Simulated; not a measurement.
A search over several starts for the lowest SCF solution of Au(CO)(SeMe) (C2H3AuOSe) at the given spin, in a small basis.

```yaml
crystal:
  periodic: [false, false, false]
  atoms:
    - {symbol: Au, position_ang: [0.475295, -1.031033, 1.054075]}
    - {symbol: C, position_ang: [0.443509, -1.163911, 2.985116]}
    - {symbol: O, position_ang: [0.414032, -1.215857, 4.135051]}
    - {symbol: Se, position_ang: [0.540656, -0.906583, -1.345059]}
    - {symbol: C, position_ang: [-0.348069, 0.840835, -1.645992]}
    - {symbol: H, position_ang: [-1.382643, 0.830025, -1.258815]}
    - {symbol: H, position_ang: [-0.370033, 0.984748, -2.742616]}
    - {symbol: H, position_ang: [0.227244, 1.661776, -1.181770]}
basis:
  gaussian: {orbitals: def2-SVP, initial_orbitals: start.molden}
hamiltonian: {xc: pbe0, dispersion: d4}
output: {orbitals: {seedname: orbitals}}
```

The file start.molden holds the orbitals of an earlier run on this structure, at another level or in another basis.

```sh
$ dft run in.yaml --threads 2 --pin off --events-out ev --progress --plain --max-ram 4352MiB
```

Output, abridged:

```
Functional definition: PBE0
  name "PBE0"
  cite "Adamo & Barone, J. Chem. Phys. 110, 6158 (1999) doi:10.1063/1.478522"
  cite "Perdew, Burke & Ernzerhof, Phys. Rev. Lett. 77, 3865 (1996) doi:10.1103/PhysRevLett.77.3865"
  parent pbe
  parameter a = 0.25
  parameter kappa = 0.804
  parameter beta = 0.06672455060314922
  exchange = (1 - a)*pbe_x(kappa = kappa, mu = beta*pi^2/3) + a*exact_x
  correlation = pbe_c(beta = beta)
1209 factors; integrals over basis functions are off by at most 1.4e-3 eV
mean field evaluation 1: about -73190.1522 eV, gradient 8.1e0 eV
mean field evaluation 2: about -73190.3012 eV, gradient 2.7e-1 eV
mean field evaluation 4: about -73190.5081 eV, gradient 7.8e-3 eV
mean field evaluation 8: about -73186.0767 eV, gradient 4.3e1 eV
mean field evaluation 16: about -73190.5079 eV, gradient 3.0e-1 eV
mean field -73190.50813780 eV, -2689.7015637559 hartree, gradient 2.8e-5 eV, S^2 0.000000; 1 other end points of the search recorded, 0 dependent functions left out
reference -73190.50816734 eV, -2689.7015648414 hartree; 38, 38 occupied and 83, 83 virtual orbitals, 1209 factors
Total energy: -73190.67872767 eV, -2689.7078328180 hartree
```

Hardware: 2 threads of Arm Neoverse V1 on a shared host. Wall time 5.5 s.

In the def2 sets Au takes a core potential; there is no spin–orbit coupling.
